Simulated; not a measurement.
Results of a calculation; reference values are marked as such.
The lawrencium ion Lr3+, 100 electrons, occupied as [Rn] 5f14. Level of theory: Dirac Kohn-Sham, LDA (Slater exchange, Perdew-Wang correlation), spin-unpolarised, spherical densities, point nucleus (a radial shooting solver on a logarithmic mesh with Libxc functionals).

Radial electron density D(r) = 4 pi r^2 rho(r):

```
   r/bohr * D(r) (the largest magnitude, 203, reaches the edge; | marks zero)
0.0007746 |        *
 0.001058 |            *
 0.001446 |                 *
 0.001975 |                       *
 0.002698 |                               *
 0.003686 |                                      *
 0.004996 |                                           *
 0.006825 |                                              *
 0.009324 |                                            *
  0.01274 |                                        *
   0.0174 |                                        *
  0.02377 |                                              *
  0.03248 |                                                      *
  0.04402 |                                                   *
  0.06013 |                                             *
  0.08215 |                                                  *
   0.1122 |                                                     *
   0.1533 |                                      *
   0.2095 |                                       *
   0.2862 |                                     *
   0.3878 |                   *
   0.5298 |              *
   0.7238 |            *
   0.9889 |       *
    1.351 |   *
    1.846 |*
    2.521 *
    3.417 *
    4.668 *
```

D(r) has 5 maxima, at r = 0.00693, 0.0355, 0.100, 0.242, 0.547 bohr, and minima at 0.0153, 0.0621, 0.176, 0.505 bohr, inside which lie 2.15, 10.69, 30.36, 64.33 electrons.

Time and hardware: the calculation behind this needed 0.31 s of wall time on one thread of Arm Neoverse N1. The host was shared, so the time is rough.
